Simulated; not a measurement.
Values are calculated unless marked as measured or tabulated.
Dispersion coefficients C6 (hartree bohr^6) between ground-configuration atoms and ions, from the Casimir-Polder integral (3/pi) of alpha_A(iw) alpha_B(iw). Level of theory: scalar-relativistic Kohn-Sham, LDA (Slater exchange, VWN5 correlation), spin-polarised, spherical densities, finite nucleus; open shells are filled with parallel spins first; Fermi nuclear charge, rms radius of each element as measured or else 0.836 A^(1/3) + 0.57 fm (a radial shooting solver on a logarithmic mesh with Libxc functionals). Response by self-consistent Sternheimer equations with the Hartree and adiabatic LDA kernel, the relativistic mass of each level held fixed and spin-orbit coupling left out. For heavy and open-shell atoms this level of theory can miss by tens of per cent.

C6,K,Ca+,Sc2+,Ti3+,V4+,Cr5+,Mn6+,Fe7+,Co8+
K,3220,,,,,,,,
Ca+,1153,462.2,,,,,,,
Sc2+,126.2,62.07,14.86,,,,,,
Ti3+,64.23,33.26,9.273,6.014,,,,,
V4+,41.39,21.84,6.515,4.314,3.134,,,,
Cr5+,29.28,15.61,4.846,3.253,2.385,1.828,,,
Mn6+,21.79,11.70,3.736,2.534,1.871,1.442,1.143,,
Fe7+,16.79,9.061,2.955,2.020,1.500,1.162,0.9242,0.7500,
Co8+,13.26,7.187,2.384,1.640,1.224,0.9517,0.7596,0.6182,0.5109

Static polarisabilities (bohr^3): K ([Ar] 4s1) 254.8, Ca+ ([Ar] 4s1) 67.60, Sc2+ ([Ar] 3d1) 5.032, Ti3+ ([Ar] 3d1) 2.318, V4+ ([Ar] 3d1) 1.444, Cr5+ ([Ar] 3d1) 1.003, Mn6+ ([Ar] 3d1) 0.7377, Fe7+ ([Ar] 3d1) 0.5631, Co8+ ([Ar] 3d1) 0.4415. The combination rule 2 Ca Cb / ((alpha_b/alpha_a) Ca + (alpha_a/alpha_b) Cb) gives 56.08 for K-Ti3+, against 64.23 from the integral.

Timing: 9 timed runs behind this needed 0.62 to 4.1 s of wall time each (median 0.65 s), on one thread (processor not recorded).
